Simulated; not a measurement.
Reactions of CH₉NO₂Si₂ (`C[Si](N)(O)O[SiH3]`).

Program: an electronic-structure code. Geometries: PBE0-D4/def2-TZVP. ΔE: electronic, gas phase. CCSD(T)/CBS is the MP2 limit (def2-TZVPP, def2-QZVPP) plus CCSD(T) − MP2 in def2-TZVPP, frozen cores. This one scheme is used for every species, atoms too. Open shells (•) are unrestricted, without spin–orbit coupling. Spin–orbit coupling would lower the free atoms: a little for C, O, Si. def2 core potentials past Kr. Bonds to Br, Te are less sure, by a few kJ/mol each and by 10 to 20 or more in all where they break to atoms, as the def2 sets lack core-valence functions. Scalar relativity is left out up to krypton. Each species was taken in one conformer, which may not be the lowest.

Q: Order these by ΔE at CCSD(T)/CBS, lowest first. (An estimate is asked.)
A. `C[Si](N)(O)O[SiH3]` + `CC[Te]C` → `CC[Te][SiH3]` + `CO[Si](C)(N)O`
B. `C[Si](N)(O)O[SiH3]` → `CN([SiH2]O)[SiH2]O`
C. `C[Si](N)(O)O[SiH3]` → `CN([SiH3])[SiH](O)O`
D. `C[Si](N)(O)O[SiH3]` + H₂ → `C[SiH](O)O[SiH3]` + NH₃
E. `C[Si](N)(O)O[SiH3]` + `[SiH3][AlH][Br]` → `C[Si](N)(O)[SiH3]` + `[SiH3][O][AlH][Br]`
F. `C[Si](N)(O)O[SiH3]` + HBr → `C[Si](O)(Br)O[SiH3]` + NH₃
G. `C[Si](N)(O)O[SiH3]` → C• + 9 H• + N• + 2 O• + 2 Si•
H. `C[Si](N)(O)O[SiH3]` + SiH₄ → `N[Si](O)([SiH3])O[SiH3]` + CH₄

A: F (-44.4 kJ/mol), E (-8.1 kJ/mol), H (+12.3 kJ/mol), D (+52.3 kJ/mol), A (+115.1 kJ/mol), C (+146.6 kJ/mol), B (+158.6 kJ/mol), G (+5665.8 kJ/mol).

Largest T1 diagnostic: 0.012, for `N[Si](O)([SiH3])O[SiH3]`.

Wall-clock times of runs on species here (2 to 15 atoms): PBE0-D4/def2-TZVPP single point (17 runs), 0.05 to 14 s each on 2 to 4 threads, plus one NVIDIA H100 GPU for 8 of the runs; PBE0-D4/def2-TZVP relaxation (17 runs), 0.15 s to 1.9 min each on 2 to 4 threads, plus one NVIDIA H100 GPU for 8 of the runs. They ran on various AMD EPYC and Arm Neoverse processors (where recorded). Some hosts and some GPUs were shared, and the program was a development build.
